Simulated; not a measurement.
Reactions of `C[O][SnH]([Cl])[S]C`.

Calculated with an electronic-structure code (gas phase, PBE0-D4/def2-TZVP geometries, no zero-point term in ΔE). CBS: MP2 limit from def2 TZ/QZ plus the TZ coupled-cluster correction, frozen cores. This one scheme is used for every species, atoms too. DFT in def2-TZVPP. Open shells (•) are unrestricted, without spin–orbit coupling. Spin–orbit coupling would lower the free atoms: a little for C, Cl, O, S; strongly for Sn. def2 core potentials past Kr. For Sn outer-core shells are correlated without core-valence functions, so the limit isn't a true one: a few kJ/mol of doubt a bond, and 10 to 20 or more in all where bonds break to atoms. One conformer a species, not always the lowest.

```json
{"reaction": "`C[O][SnH]([Cl])[S]C` → `C[O][Sn][Cl]` + CH₃SH", "CCSD(T)/CBS(def2) (kJ/mol)": "19"}
{"reaction": "`C[O][SnH]([Cl])[S]C` + CH₃NH₂ → `C[NH][SnH]([Cl])[O]C` + CH₃SH", "CCSD(T)/CBS(def2) (kJ/mol)": "?"}
{"reaction": "`C[O][SnH]([Cl])[S]C` → 2 C• + Cl• + 7 H• + O• + S• + Sn•", "CCSD(T)/CBS(def2) (kJ/mol)": "?"}
{"reaction": "`C[O][SnH]([Cl])[S]C` + H–F → `C[O][SnH]([F])[Cl]` + CH₃SH", "CCSD(T)/CBS(def2) (kJ/mol)": "?"}
{"reaction": "`C[O][SnH]([Cl])[S]C` → `C[S][SnH2][Cl]` + `C=O`", "CCSD(T)/CBS(def2) (kJ/mol)": "137"}
{"reaction": "`C[O][SnH]([Cl])[S]C` + `[OH][SnH2][SH]` → `C[O][SnH2][SH]` + `C[O][SnH]([SH])[Cl]`", "CCSD(T)/CBS(def2) (kJ/mol)": "50"}
{"reaction": "`C[O][SnH]([Cl])[S]C` + HCl → `C[S][SnH]([Cl])[Cl]` + CH₃OH", "CCSD(T)/CBS(def2) (kJ/mol)": "-65"}
{"reaction": "`C[O][SnH]([Cl])[S]C` + H₂S → `C[O][SnH]([SH])[Cl]` + CH₃SH", "CCSD(T)/CBS(def2) (kJ/mol)": "0"}
{"reaction": "`C[O][SnH]([Cl])[S]C` + H₂O → `C[O][SnH]([OH])[Cl]` + CH₃SH", "CCSD(T)/CBS(def2) (kJ/mol)": "43"}
```

(1) Fill in the missing values. (An estimate is asked.)

Largest T1 diagnostic: 0.017, for `C[O][Sn][Cl]`.

## Answers

(1) The calculation gave: `C[O][SnH]([Cl])[S]C` + CH₃NH₂ → `C[NH][SnH]([Cl])[O]C` + CH₃SH: +62.5 kJ/mol; `C[O][SnH]([Cl])[S]C` → 2 C• + Cl• + 7 H• + O• + S• + Sn•: +4447.5 kJ/mol; `C[O][SnH]([Cl])[S]C` + H–F → `C[O][SnH]([F])[Cl]` + CH₃SH: +11.5 kJ/mol.

Wall times of runs on species here (2 to 14 atoms): PBE0-D4/def2-TZVPP single point (18 runs), 0.15 to 10 s each on 2 to 4 threads, plus one NVIDIA H100 GPU for 2 of the runs; CCSD(T)/def2-TZVPP single point (18 runs), 0.25 s to 2.5 min each on 2 to 4 threads, plus one NVIDIA H100 GPU for 6 of the runs; PBE0-D4/def2-TZVP vibrational analysis (13 runs), 0.8 s to 5.9 min each on 2 to 4 threads; PBE0-D4/def2-TZVP relaxation (18 runs), 0.6 to 72 s each on 2 to 4 threads, plus one NVIDIA H100 GPU for 4 of the runs. They ran on various AMD EPYC and Intel Xeon processors (where recorded). Some hosts and some GPUs were shared, and the program was a development build.
